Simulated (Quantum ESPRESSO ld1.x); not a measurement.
All-electron atom: No4+ in [Xe] 4f14 5d10 5f12 6s1 6p6 7s1 (not the ground configuration). Calculated with ld1.x of Quantum ESPRESSO 7.5: scalar-relativistic Kohn-Sham, PBE, spin-unpolarised, spherical densities, point nucleus.

Radial electron density D(r) = 4 pi r^2 rho(r):

| r (bohr) | D(r) (e/bohr) |
|---|---|
| 0.000492 | 17.21 |
| 0.0006722 | 25.11 |
| 0.0009257 | 36.46 |
| 0.001265 | 51.43 |
| 0.001728 | 70.66 |
| 0.002379 | 94.27 |
| 0.00325 | 118.8 |
| 0.004441 | 140.4 |
| 0.006115 | 152.6 |
| 0.008354 | 150.2 |
| 0.01141 | 137.7 |
| 0.01572 | 132.7 |
| 0.02147 | 155.5 |
| 0.02933 | 195.2 |
| 0.0404 | 203.7 |
| 0.05519 | 171.4 |
| 0.0754 | 173.3 |
| 0.1038 | 203.4 |
| 0.1419 | 158.9 |
| 0.1938 | 135.1 |
| 0.2669 | 149.9 |
| 0.3646 | 85.62 |
| 0.4981 | 55.40 |
| 0.6859 | 50.25 |
| 0.9371 | 28.99 |
| 1.28 | 14.99 |
| 1.763 | 5.601 |
| 2.409 | 1.452 |
| 3.29 | 0.3402 |
| 4.531 | 0.03570 |
| 6.191 | 0.0008205 |

D(r) has 5 maxima, at r = 0.00679, 0.0361, 0.103, 0.248, 0.562 bohr, and minima at 0.0145, 0.0643, 0.179, 0.498 bohr, inside which lie 1.81, 10.71, 30.31, 63.26 electrons.

Time and hardware: the calculation behind this took 2 s (wall time) on one thread (processor not recorded).
